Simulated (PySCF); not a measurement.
A PySCF script (with the pyscf-properties extension) for the NMR shieldings of SMILES N#CC[Si@@H](N[SiH3])C1(F)CC1, C$_{5}$H$_{11}$FN$_{2}$Si$_{2}$, on a GFN2-xTB geometry:

```python
import basis_set_exchange as bse
import numpy as np
from pyscf import gto, dft
from pyscf.prop import nmr

atoms = """
N    -3.090812    2.973408    0.204774
C    -2.066015    2.636130   -0.178967
C    -0.796602    2.163178   -0.617530
Si   -0.291538    0.657169    0.454460
N    -1.581622   -0.477565    0.438116
Si   -1.553719   -2.224879    0.508811
C     1.223233   -0.142969   -0.344825
F     1.034787   -0.424513   -1.686936
C     2.629619    0.214490    0.026460
C     2.078313   -1.130753    0.384900
H    -0.065871    2.967099   -0.533651
H    -0.869953    1.873648   -1.666854
H     0.097294    1.102621    1.801899
H    -2.499796   -0.064003    0.484644
H    -0.863444   -2.735409   -0.672747
H    -0.839355   -2.630344    1.723739
H    -2.959772   -2.621839    0.544556
H     3.358854    0.263218   -0.768044
H     2.775135    0.944069    0.807977
H     1.836306   -1.341917    1.414421
H     2.436037   -1.983895   -0.170973
"""
names = dict.fromkeys(["N", "C", "Si", "F", "H"], "pcSseg-1")
basis = {el: gto.basis.parse(bse.get_basis(n, elements=[el], fmt="nwchem")) for el, n in names.items()}
mol = gto.M(atom=atoms, basis=basis, charge=0, verbose=0)
mf = dft.RKS(mol, xc="PBE0")
mf.grids.level = 2
mf.grids.alignment = dft.numint.BLKSIZE   # the property module wants whole blocks of grid points
mf.conv_tol = 1e-9
mf.kernel()

calc = nmr.RKS(mf)   # GIAO
C = mf.mo_coeff
Co = C[:, mf.mo_occ > 0]
resp = mf.gen_response(singlet=True, hermi=2)
def vind(x):   # induced exchange potential for any number of trial vectors
    d = np.einsum("pi,xij,qj->xpq", C, 2 * x.reshape(-1, C.shape[1], Co.shape[1]), Co, optimize=True)
    return np.einsum("xpq,pi,qj->xij", resp(d - d.transpose(0, 2, 1)), C, Co, optimize=True).ravel()
mo1, _ = nmr.rhf.solve_mo1(calc, with_cphf=vind)
sigma = calc.kernel(mo1)
for i, s in enumerate(sigma):   # ppm
    w = np.linalg.eigvalsh((s + s.T) / 2)
    print("%2d %-2s iso %8.1f  s11 %8.1f  s22 %8.1f  s33 %8.1f" % (i, mol.atom_pure_symbol(i), w.mean(), *w))
```

Task: What does it print?

Result: 
```
 0 N  iso    -27.8  s11   -204.5  s22   -185.6  s33    306.8
 1 C  iso     64.4  s11    -51.2  s22    -47.0  s33    291.4
 2 C  iso    185.6  s11    174.9  s22    186.8  s33    195.2
 3 Si iso    364.2  s11    336.0  s22    359.1  s33    397.3
 4 N  iso    266.7  s11    245.3  s22    263.4  s33    291.4
 5 Si iso    404.1  s11    363.6  s22    390.5  s33    458.2
 6 C  iso    116.2  s11     60.8  s22     76.9  s33    210.8
 7 F  iso    414.6  s11    376.3  s22    395.1  s33    472.5
 8 C  iso    177.4  s11    144.6  s22    174.1  s33    213.4
 9 C  iso    175.4  s11    142.2  s22    174.3  s33    209.8
10 H  iso     30.1  s11     24.0  s22     29.3  s33     37.0
11 H  iso     29.6  s11     24.7  s22     29.2  s33     34.9
12 H  iso     27.1  s11     24.0  s22     25.3  s33     32.1
13 H  iso     31.2  s11     20.5  s22     29.5  s33     43.5
14 H  iso     26.7  s11     23.0  s22     26.0  s33     31.1
15 H  iso     26.8  s11     23.5  s22     24.9  s33     32.0
16 H  iso     26.9  s11     23.0  s22     25.1  s33     32.5
17 H  iso     30.6  s11     25.5  s22     26.9  s33     39.3
18 H  iso     31.3  s11     25.3  s22     28.1  s33     40.5
19 H  iso     31.0  s11     25.7  s22     27.7  s33     39.6
20 H  iso     30.4  s11     25.7  s22     26.8  s33     38.6
```

These numbers come from an equivalent density-fitted implementation of the same equations, which agrees with the script to about 0.01 ppm for H and up to a few tenths of a ppm for heavy atoms, so last digits may differ.

Task: Turn these shieldings into chemical shifts. Shifts are taken against calculated references (same method and geometry level): NH3 for 15N (σref 267.73); TMS for 13C (σref 186.93) and 29Si (σref 349.16) and 1H (σref 31.72); 19F (σref 170.95) vs CFCl3.

Result: Averaging equivalent atoms: N 0: 295.5; N 4: 1.0; C 1: 122.5; C 6: 70.8; C 9: 11.5; C 8: 9.6; C 2: 1.3; Si 3: -15.0; Si 5: -54.9; F 7: -243.7; H 14/15/16: 4.93; H 12: 4.58; H 11: 2.11; H 10: 1.62; H 20: 1.35; H 17: 1.14; H 19: 0.71; H 13: 0.56; H 18: 0.43 ppm. Unscaled 19F shifts against computed CFCl3 carry errors that often reach 10 to 50 ppm. Experimental scales use liquid or dissolved standards, which lie at an offset from isolated NH3 (liquid NH3: subtract about 20 ppm). Unscaled 15N shifts of sp2 nitrogen come out 20 to 40 ppm too high even then.

Size and cost of the density-fitted run: 239 basis functions, 120 s wall time on 1 thread of an Arm Neoverse N1, shared host; peak memory 1.1 GiB.
